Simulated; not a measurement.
Trend from Mn+ to Bh+: ionisation energy by Delta-SCF between NIST ground configurations, and size. Method: scalar-relativistic Kohn-Sham, PBEsol, spin-polarised, spherical densities, point nucleus; open shells are filled with parallel spins first (spin-orbit coupling, left out, can overturn this in heavy ions); computed with a radial shooting solver on a logarithmic mesh with Libxc functionals.

\begin{tabular}{lrrrrrrr}
species & configuration & IE (eV) & NIST (eV) & kind & -e(HOMO) (eV) & outermost & <r> outermost (bohr) \\ \hline
Mn+ & [Ar] 3d5 4s1 & 16.255 & 15.640 & exp. & 12.648 (4s) & 4s & 2.73 \\
Tc+ & [Kr] 4d5 5s1 & 15.627 & 15.260 & semi-emp. & 12.219 (5s) & 5s & 2.94 \\
Re+ & [Xe] 4f14 5d5 6s1 & 17.257 & 16.6 & semi-emp. & 13.636 (6s) & 6s & 2.79 \\
Bh+ & [Rn] 5f14 6d4 7s2 & 17.292 & 17.5 & semi-emp. & 13.854 (7s) & 7s & 2.73 \\
\end{tabular}

Reference values: NIST Atomic Spectra Database (exp. = measured, semi-emp. = semi-empirical, theory = theoretical value adopted there). Open shells are spherical and high-spin; term and fine-structure splittings are not resolved. Spin-orbit splitting is averaged out at the scalar-relativistic level.

Time and hardware: 8 timed runs behind this needed 0.2 to 0.54 s of wall time each (median 0.34 s), on one thread (processor not recorded).
